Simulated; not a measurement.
Isolated molecules relaxed with PBE0-D4/def2-TZVP; ΔE leaves out vibrations. CCSD(T)/CBS is the MP2 limit (def2-TZVPP, def2-QZVPP) plus CCSD(T) − MP2 in def2-TZVPP, frozen cores. Double bonds are as drawn, so ΔE can hold a change between cis and trans. Functionals use def2-TZVPP. B3LYP here is the variant with VWN-RPA as its local correlation; programs differ in this. Scalar relativity is left out up to krypton. One conformer a species, not always the lowest.

`FC[SiH2][ZnH]` + `B/C=C(/C)F` → `B[SiH2]CF` + `C/C(F)=[CH]\[ZnH]`  (redistribution)

```csv
level,ΔE (kcal/mol)
B3LYP-D4,21.7
B3LYP,21.9
MP2/def2-TZVPP,18.7
MP2/CBS(def2),19.2
```

(1) What does CCSD(T)/CBS give? (Best estimate.)

Largest T1 diagnostic among the species: 0.014.

Answers

(1) Computed: +19.3 kcal/mol. The listed levels differ from it by 2.4, 2.6, -0.6, -0.1 kcal/mol.

In def2-TZVPP, CCSD(T) changes the Hartree–Fock value by −3.0 kcal/mol (the triples alone add −0.1 kcal/mol) and MP2 changes it by −3.1 kcal/mol.

CCSD(T)/CBS has its own doubt, a few kJ/mol, so smaller differences from it don't rank the levels.

Wall times of runs on species here (9 to 11 atoms): PBE0-D4/def2-TZVPP single point (4 runs), 2.5 to 4.1 s each; CCSD(T)/def2-TZVPP single point (2 runs), 93 s to 2.9 min each. They ran on 2 to 4 threads of various Arm Neoverse processors. The hosts were shared with other jobs. The program was a development build.
